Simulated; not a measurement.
Cl₃Pr (SMILES [Cl][Pr]([Cl])[Cl]), triplet, geometry from GFN2-xTB (such geometries of metal compounds can be far from the true shape) (core potentials on Pr).

The input:
Input:
```yaml
crystal:
  periodic: [false, false, false]
  atoms:
    - {symbol: Pr, position_ang: [-0.36651559, 0.22300505, -0.22759395]}
    - {symbol: Cl, position_ang: [-1.24201722, -2.09627846, 0.24402870]}
    - {symbol: Cl, position_ang: [1.06580887, 2.24571696, -0.36848001]}
    - {symbol: Cl, position_ang: [1.44823304, -0.92339721, 0.91433620]}
basis:
  gaussian:
    orbitals: def2-SVP
hamiltonian:
  xc: b3lyp
magnetization: {spin_polarized: true, initial_magnetization: 2}
scf: {lower_state_search: off}
```

### Question
What does this run give for the total energy, number of basis functions, <S^2>?

### Answer

The total energy is -1897.4571 Eh and the number of basis functions is 132. The <S^2> is 2.010. The search for a lower state was off, so this solution may not be the lowest filling of the open 4f shell.
